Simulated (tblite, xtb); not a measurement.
CH3BO, charge -1, doublet, geometry from GFN2-xTB (a state made from the parent by changing its charge; the spin is typed, not shown lowest). Base run: GFN1-xTB (xtb).

Input for xtb:
```
$ xtb mol.xyz --gfn 1 --chrg -1 --uhf 1 --json

# file mol.xyz
6

B     -1.23168269    -0.14355173    -0.44830487
H     -1.75682116    -0.54712582     0.58014082
H     -1.61456931     0.98335581    -0.71417730
H     -1.47745118    -0.89102625    -1.38148987
O      1.10898769     0.14207530     0.67742759
C      0.35589228     0.00599207    -0.27706167
```

Programs used: tblite, xtb; a row that names a program was run with it.

Variants of this job, named by their change:

| change | ΔE vs base (kJ/mol) | G_solv (kcal/mol) | SCF cycles |
|---|---|---|---|
| base | 0.00 | - | 10 |
| program = tblite; method = gfn1; option = (--alpb, water) | -208.3 | - | - |
| gbsa = water | -235.1 | -56.35 | 10 |
| alpb = benzene | -202.2 | -48.38 | 10 |
| file = coord | 0.00 | - | 10 |
| etemp = 10000 | -100.8 | - | 10 |
| program = tblite; method = gfn1; option = --spin-polarized | -16.46 | - | - |
| acc = 0.1 | 0.00 | - | 11 |
| acc = 1000 | 0.01 | - | 6 |
| program = tblite; method = gfn1; option = (--guess, eeq) | 0.00 | - | - |

ALPB and GBSA are two models with their own fitted parameters for each solvent, which aren't always the measured dielectric constant.
